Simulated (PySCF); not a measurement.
Results of a calculation; reference values are marked as such.
**Ga2AsH4(-)**

The system: Ga2AsH4(-), a small molecule; charge -1, singlet. The structure, one conformer, was relaxed in the gas phase by PBE0-D3(BJ)/def2-SVP. No frequency run checks that it is a minimum.

SMILES: [GaH2][As][GaH2] (charge -1)

Coordinates in Å:
```
Ga1     0.372    1.331    0.951
As2    -1.159    0.996   -0.773
Ga3    -0.503   -1.223   -1.048
H4      0.502    2.764    1.676
H5      1.403    0.270    1.556
H6     -1.193   -2.155   -2.166
H7      0.609   -2.018   -0.219
```

Shieldings: GIAO PBE0/aug-pcSseg-2. 

**Question.** Give the isotropic shieldings of the distinct atoms.

**Answer.** 
| atoms | bonded to | σ (ppm) | δ (ppm) |
| --- | --- | --- | --- |
| Ga1 Ga3 | 1 As + 2 H | 1100.2 | - |
| As2 | 2 Ga | 1256.2 | - |
| H4 H6 | 1 Ga | 23.96 | - |
| H5 H7 | 1 Ga | 24.11 | - |

Values are those of this one static structure; atoms that internal rotation interchanges would show their mean in an NMR spectrum.

**Question.** By CAM-B3LYP/def2-SVPD (TDDFT singlets, Tamm-Dancoff triplets, ionisation by delta-SCF), where does absorption start, and what does vertical ionisation take?

**Answer.** The lowest singlet lies at 3.44 eV (f 0.139), the lowest triplet at 2.68 eV; vertical ionisation takes 2.99 eV.

Shieldings and excitations lack spin-orbit coupling, which matters at and next to atoms heavier than Zn. Excited states of gas-phase anions may lie above the detachment limit and hang on the basis.

Wall time of the runs with 7 atoms in the input: TDDFT CAM-B3LYP/def2-SVPD, 45 s; PBE0/aug-pcSseg-2 NMR shielding, 64 s. They ran on one thread of Arm Neoverse V2. This isn't a like-for-like benchmark. The hosts were shared with other jobs, which can slow a run.
